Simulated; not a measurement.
## One molecule, several partners

HCl beside different partners, each pair relaxed from a docking trial to one local arrangement, named by its closest contact against the van der Waals radii; a more strongly bound one may exist. Pairs that react, share a proton or have a doubtful reference are left out. Counterpoise interaction energies from the frozen fragments; negative means bound. Gas-phase electronic energies, without zero-point energy, by CCSD(T) at an estimated basis limit (MP2 extrapolated from triple and quadruple zeta, plus CCSD(T) − MP2 in triple zeta); the program, def2-TZVPPD and QZVPPD, frozen cores, on PBE0-D4/def2-TZVP structures. Extrapolation: Hartree–Fock as exp(−7.88 √X), correlation as X^−2.97.

| partner | closest contact, atom of HCl first (Å) | interaction energy (kJ/mol) |
| --- | --- | --- |
| OCS | H···O 2.19 | ? |
| H₂S | H···S 2.35 | -13.6 |
| NH₃ | H···N 1.66 | -40.6 |
| HCl | H···Cl 2.48 | -7.8 |
| H₂O₂ (SMILES OO) | H···O 1.89 | -18.6 |
| HBr | Cl···H 2.52 | -7.2 |

(1) What is the interaction energy with OCS? (To be estimated.)

No T1 diagnostic of these runs exceeds 0.019. The filled d shells of Br are correlated in sets not built for that, so values that involve them are less sure.

For scale, one of the runs: CCSD(T)/def2-TZVPPD, 196 basis functions, launched by `dft run in.yaml --threads 2 --pin off --events-out ev --progress --plain --max-ram 5222MiB`. Hardware: 2 CPU threads of an Arm Neoverse V1, shared host. Wall time 72 s; peak host memory 2.2 GiB.

## Answers

(1) By the calculation: -8.0 kJ/mol. It counts from the two fragments frozen as in the pair.
